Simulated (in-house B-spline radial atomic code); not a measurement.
One electron outside the [He] 2s2 2p6 core: the bohrium ion Bh⁹⁶⁺

Computed with a B-spline radial code for spherical atoms, no-pair Dirac-Coulomb Hamiltonian, finite nucleus. Rungs: frozen-core Dirac-Hartree-Fock (DHF); Brueckner orbitals from the second-order correlation potential; the same with the Coulomb interaction screened by the core and the hole-particle interaction summed; Breit and QED terms from differences of relaxed Dirac-Fock atoms, where computed. Partial waves beyond l = 6 are extrapolated. The tables show a selection of states; those near core-excited levels, with erratic corrections or far from their DHF start are never shown.

Command:
```bash
python run_mb.py task.json out
```
Settings (nuclear radius in fm, box in bohr, cutoff in hartree):
```
basis_form          2
Z                   107
core_configuration  [He] 2s2 2p6
rms_radius          5.97332
mass_number         270
speed_of_light      137.036
box_radius          2.177
lmax                6
intervals           55
virtual_cutoff      22898.0
```

Run time, properties included: 18 s on 1 thread of AMD EPYC 9R45 96-Core Processor, on a shared host.

Removal energies (eV):

```json
{"state": "3s1/2", "DHF": "18026.3", "second order": "18027.6", "screened": "18027.6", "Breit + QED": "-48.8", "final": "17978.7"}
{"state": "3p1/2", "DHF": "17735.1", "second order": "17736.8", "screened": "17736.8", "Breit + QED": "-49.6", "final": "17687.2"}
{"state": "3p3/2", "DHF": "15329.7", "second order": "15330.8", "screened": "15330.8", "Breit + QED": "-22.7", "final": "15308.1"}
{"state": "3d3/2", "DHF": "15026.2", "second order": "?", "screened": "?", "Breit + QED": "?", "final": "?"}
{"state": "3d5/2", "DHF": "14562", "second order": "?", "screened": "?", "Breit + QED": "?", "final": "?"}
{"state": "4s1/2", "DHF": "9623.83", "second order": "9624.4", "screened": "9624.39", "Breit + QED": "-18.8", "final": "9605.6"}
{"state": "4p1/2", "DHF": "9506.35", "second order": "9507.12", "screened": "9507.11", "Breit + QED": "-18.9", "final": "9488.23"}
{"state": "4p3/2", "DHF": "8526.7", "second order": "8527.21", "screened": "8527.2", "Breit + QED": "-9.2", "final": "8518.01"}
{"state": "4d3/2", "DHF": "8411.56", "second order": "8412.1", "screened": "8412.1", "Breit + QED": "-6.46", "final": "8405.64"}
{"state": "4d5/2", "DHF": "8211.12", "second order": "8211.51", "screened": "8211.51", "Breit + QED": "-3.33", "final": "8208.17"}
```

What does correlation do to 3d5/2?

It adds 1.063 eV to the removal energy in second order and 1.061 eV with screening; Breit and QED add -8.76 eV, for a final 14554.3 eV.

What does correlation do to 3d3/2?

It adds 1.481 eV to the removal energy in second order and 1.475 eV with screening; Breit and QED add -16.6 eV, for a final 15011.1 eV.

How does the lowest state compare with the NIST ionisation energy?

3s1/2 is bound by 17978.7 eV, without recoil; NIST lists 18000 ± 400 eV (tabulated theory), a difference of -21 eV.

Electric-dipole lines from 3s1/2 (reduced matrix elements in atomic units, length form, static core polarisation, sign of DHF taken positive):

```csv
upper,DHF,+ core polarisation,+ Brueckner,λ (nm),A (s⁻¹)
3p1/2,0.08322,0.08272,0.08271,4.2528,9.01e+10
```

Magnetic hyperfine constants per unit nuclear g factor (MHz, nucleus as a uniformly magnetised ball; they apply to isotopes with nuclear spin):

| state | DHF | + core polarisation | + Brueckner |
| --- | --- | --- | --- |
| 3s1/2 | 5.014e+07 | 5.1e+07 | 5.101e+07 |
| 3p1/2 | 2.046e+07 | 2.079e+07 | 2.08e+07 |
| 3p3/2 | 838700 | 836500 | 836700 |
| 4s1/2 | 1.997e+07 | 2.029e+07 | 2.029e+07 |
| 4p1/2 | 8.343e+06 | 8.456e+06 | 8.459e+06 |
| 4p3/2 | 355500 | 351500 | 351500 |
